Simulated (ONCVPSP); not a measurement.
**Plane-wave convergence, ONCV potential for Cu (Z = 29)**

- Element: copper
- Generator: ONCVPSP 4.0.1
- Type: optimised norm-conserving Vanderbilt (ONCV)
- Functional: LDA (Perdew-Wang 92)
- Relativity: scalar-relativistic
- Frozen core: [Ne]
- Valence charge: 19
- Reference configuration: 3s2 3p6 3d10 4s1
- Partial waves: 3s+4s: rc 1.35 bohr, ncon 3, nbas 6, qcut 9.9 1/bohr, 2 projectors; 3p: rc 1.15 bohr, ncon 5, nbas 8, qcut 12.6 1/bohr, 1 projector; 3d: rc 0.80 bohr, ncon 4, nbas 9, qcut 19.4 1/bohr, 3 projectors, debl 3.7 Ha
- Local potential: polynomial inside 0.65 bohr (lpopt 5, dvloc0 6 Ha)
- Core correction: Teter function, fcfact 3, rcfact 1.4

**Question.** For each optimised wave give the share of its norm inside rc, the residual kinetic energy above qcut (Ha) and the cutoffs (Ha) for errors of 10, 1, 0.1 and 0.01 mHa per electron.

**Answer.**

```
         wave  norm inside rc  residual KE  10 mHa  1 mHa  0.1 mHa  0.01 mHa
           3s           0.975      4.8e-07    12.3   26.2     35.5      41.6
           4s           0.050      1.6e-07     8.7   14.1     31.9      39.4
           3p           0.895      6.1e-07    36.2   45.8     53.6      60.2
           3d           0.451      2.3e-05   116.1  141.2    162.6     873.8
d projector 2           0.056      1.5e-06   105.2  134.6    157.2     175.2
d projector 3           0.036      5.0e-06   111.8  141.8    165.2     182.5
```

The occupied waves need 141 Ha and 163 Ha for 1 and 0.1 mHa. 3 of 4 tests not solved or not reliable.

Cost: the ONCVPSP run behind this needed 5.3 s on one thread (processor not recorded).
